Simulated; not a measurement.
The numbers below are computed, except where a source is named.
The astatine ion At+ inside a hard spherical wall (all orbitals vanish at R), configuration held at [Hg] 6p4 and not refilled when levels cross. Level of theory: scalar-relativistic Kohn-Sham, PBE, spin-unpolarised, spherical densities, finite nucleus; Fermi nuclear charge, rms radius 5.5391 fm (a radial shooting solver on a logarithmic mesh with Libxc functionals). Eigenvalues in eV, with the zero of energy where the potential of the charges vanishes at infinity; a dash marks a level that is unbound or too diffuse for the functional's potential to be trusted. A positive occupied level is held by the wall or, in an anion where self-interaction has pushed it up, behind a barrier. The pressure on the wall is -dE/dV.

R (bohr),E (hartree),kinetic (hartree),e(5p),e(5d),e(6s),e(6p),"e(7s, empty)","e(6d, empty)",pressure (GPa)
free,-22859.5518,26096.912,-125.84,-48.594,-27.841,-14.470,-5.456,-,0
20,-22859.5518,26096.912,-125.84,-48.594,-27.841,-14.470,-5.456,-,< 0.0001
15,-22859.5518,26096.912,-125.84,-48.594,-27.841,-14.470,-5.456,-3.709,< 0.0001
12,-22859.5518,26096.912,-125.84,-48.594,-27.841,-14.470,-5.442,-3.690,< 0.0001
10,-22859.5517,26096.912,-125.84,-48.593,-27.840,-14.470,-5.360,-3.615,0.000431
8,-22859.5514,26096.917,-125.82,-48.571,-27.822,-14.452,-4.873,-3.278,0.0257
7,-22859.5494,26096.937,-125.74,-48.492,-27.756,-14.385,-4.048,-2.778,0.193
6,-22859.5387,26097.031,-125.42,-48.187,-27.506,-14.114,-2.032,-1.644,1.44
4,-22859.1716,26099.188,-121.02,-43.983,-23.938,-9.416,17.936,8.870,95.2
2,-22840.1488,26175.458,-70.567,6.191,56.538,96.582,285.40,157.34,27900
1.5,-22784.8372,26362.671,2.474,92.130,240.38,311.87,712.00,404.05,230000

Cost: 11 timed runs behind this took 0.15 to 0.16 s of wall time each (median 0.15 s), on one thread (processor not recorded).
